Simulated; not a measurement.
C3H6Si, SMILES `C=C1C[SiH2]1`. Charge 0, multiplicity 1.

Cartesian coordinates in Å:
```
C -1.496 -0.797 0.511
C -0.416 -0.153 0.113
C 1.067 -0.423 0.056
Si 0.515 1.242 -0.587
H -1.442 -1.800 0.931
H -2.482 -0.350 0.436
H 1.399 -1.183 -0.649
H 1.591 -0.479 1.009
H 0.764 2.453 0.226
H 0.501 1.490 -2.046
```

Question: What are the harmonic wavenumbers in cm⁻¹ at PBE0-D4/def2-TZVP (finite differences of forces, unscaled)? (Best estimate.)

Answer: the program gave: 165, 311, 449, 518, 615, 650, 676, 693, 800, 886, 947, 966, 968, 1038, 1117, 1393, 1448, 1760, 2248, 2267, 3097, 3122, 3171, 3210.

Question: Is this a minimum?

Answer: Yes, all 24 modes are real.

Question: Give the ideal-gas thermochemistry at 298.15 K and 1 bar (rigid rotor, harmonic oscillator; point group Cs, symmetry number 1).

Answer: Zero-point energy 194.5 kJ/mol; H(298) − E = 210.6 kJ/mol; entropy 297.3 J/(mol·K), of which translation 161.9, rotation 103.8, vibration 31.7; G(298) − E = 121.9 kJ/mol.

Question: Rotational constants (cm⁻¹)?

Answer: 0.4387, 0.1527, 0.121.

Wall-clock times of runs on this molecule (10 atoms): PBE0-D4/def2-TZVP relaxation, 21 s; PBE0-D4/def2-TZVP vibrational analysis, 2.2 min. They ran on 2 threads of Arm Neoverse V2. The hosts were shared, and the program was a development build.
